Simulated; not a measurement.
Gas-phase electronic energies from the program, PBE0-D4/def2-TZVP geometries. CCSD(T)/CBS is the MP2 limit (def2-TZVPP, def2-QZVPP) plus CCSD(T) − MP2 in def2-TZVPP, frozen cores. This one scheme is used for every species. Functionals use def2-TZVPP. B3LYP here is the variant with VWN-RPA as its local correlation; programs differ in this. For Ga outer-core shells are correlated without core-valence functions, which leaves a few kJ/mol of doubt a bond. Scalar relativity is left out up to krypton. Each species was taken in one conformer, which may not be the lowest.

`[BH2][GaH][CH2][SiH2]F` + H–F → `F[SiH2]F` + `[BH2][GaH][CH3]`  (ligand exchange at the Si–C bond)

`[BH2][GaH][CH2][SiH2]F`:

```xyz
12

B    -0.169    0.805   -1.896
Ga    0.100   -1.101   -1.139
C     0.026   -1.079    0.882
Si    0.075    0.668    1.431
F    -0.344    1.595    0.142
H     0.766    1.503   -2.161
H    -1.252    1.203   -2.214
H     0.331   -2.518   -1.779
H    -0.913   -1.571    1.160
H     0.842   -1.678    1.293
H    -0.902    1.058    2.477
H     1.440    1.115    1.802
```

H–F:

Cartesian coordinates in Å:
```
F -0.253 -0.315 -0.221
H 0.253 0.315 0.221
```

`F[SiH2]F`:

Z-matrix (Å, degrees):
```
Si
F 1 1.586
F 1 1.586 2 108.0
H 1 1.474 2 108.5 3 117.4
H 1 1.474 2 108.5 3 -117.4
```

`[BH2][GaH][CH3]`:

Cartesian coordinates in Å:
```
B 1.305 1.046 -1.138
Ga 0.098 0.505 0.453
C -1.030 -1.116 0.520
H 0.911 1.738 -2.036
H 2.448 0.695 -1.225
H 0.037 1.418 1.746
H -1.012 -1.698 -0.401
H -0.693 -1.753 1.342
H -2.064 -0.834 0.740
```

CCSD(T)/CBS gives -1.30 eV.

**Question.** Another level gave -1.44 eV. Which?
A. B3LYP/def2-TZVPP
B. B2PLYP/def2-TZVPP
C. PBE0-D4/def2-TZVPP
D. PBE/def2-TZVPP

**Answer.** B. B2PLYP -1.44, PBE0-D4 -1.20, PBE -1.25, B3LYP -1.51 eV.

Largest T1 diagnostic among the species: 0.013.

From PBE to PBE0 (25 % exact exchange), in def2-TZVPP and without D4, ΔE moves by −0.04 eV. In def2-TZVPP, CCSD(T) changes the Hartree–Fock value by +0.46 eV (the triples alone add +0.07 eV) and MP2 changes it by +0.48 eV.

CCSD(T)/CBS has its own doubt, a few kJ/mol and more with outer-core shells, so smaller differences from it don't rank the levels.

Wall-clock times of runs on species here (2 to 12 atoms): PBE0-D4/def2-TZVPP single point (4 runs), 0.15 to 5.5 s each on 2 to 4 threads; PBE0-D4/def2-TZVP vibrational analysis (3 runs), 1.2 s to 1.7 min each on 2 to 4 threads; CCSD(T)/def2-QZVPP single point (3 runs), 0.75 to 20 s each on 2 to 4 threads, plus one NVIDIA H100 GPU for one of the runs; MP2/def2-QZVPP single point, 41 s on 4 threads. They ran on various AMD EPYC and Arm Neoverse processors (where recorded). Some hosts and some GPUs were shared with other jobs. The program was a development build.
